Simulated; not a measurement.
Several starts with the same atoms were relaxed. [SiH2(Me)2]+. Multiplicity 2 throughout.

Atoms are numbered as in this geometry, which each start damages in one way:

```xyz
11

Si     0.0511    -0.5798    -0.4979
C      1.4695     0.5942    -0.0335
C     -1.5135    -0.0947     0.4624
H      0.4259    -1.9603    -0.1616
H     -0.2099    -0.4883    -1.9410
H      1.2274     1.6261    -0.2731
H      2.3789     0.3391    -0.5695
H      1.6926     0.5489     1.0290
H     -2.3425    -0.7514     0.2154
H     -1.8223     0.9217     0.2339
H     -1.3571    -0.1555     1.5360
```
Charge +1, spin multiplicity 2.

Level of theory: PBE/def2-TZVP, unrestricted.

```json
[
 {"": "A", "start": "positions of Si1 and C2 exchanged", "first stationary point": "minimum", "final structure": "lost Si–C, Si–H, Si–H, C–H …; formed Si–H, Si–H, Si–H, C–C … (bonds: 1 C–C, 5 C–H, 1 C–Si, 3 H–Si)", "point group": "Cs", "ΔE (kcal/mol)": "5.8"},
 {"": "B", "start": "bond C2-H6 stretched by 0.9 A", "first stationary point": "minimum", "final structure": "same bonds", "point group": "C2v", "ΔE (kcal/mol)": "0.0"},
 {"": "C", "start": "bond C2-H7 stretched by 1.4 A", "first stationary point": "minimum", "final structure": "same bonds", "point group": "C2v", "ΔE (kcal/mol)": "0.0"},
 {"": "D", "start": "all coordinates scaled by 0.88", "first stationary point": "minimum", "final structure": "same bonds", "point group": "C2v", "ΔE (kcal/mol)": "0.0"}
]
```

ΔE is the electronic energy of the final structure above the lowest one found. Bonds are judged by distance (1.2 times the sum of covalent radii, 1.32 for bridging hydrogen, 1.5 where pieces are held stiffly; atoms across a flat four-ring of two O, N, S or halogen bridges, and doubly bridged s-block atoms, are not joined). An optimiser finds the nearest stationary point, so a lower structure may exist.
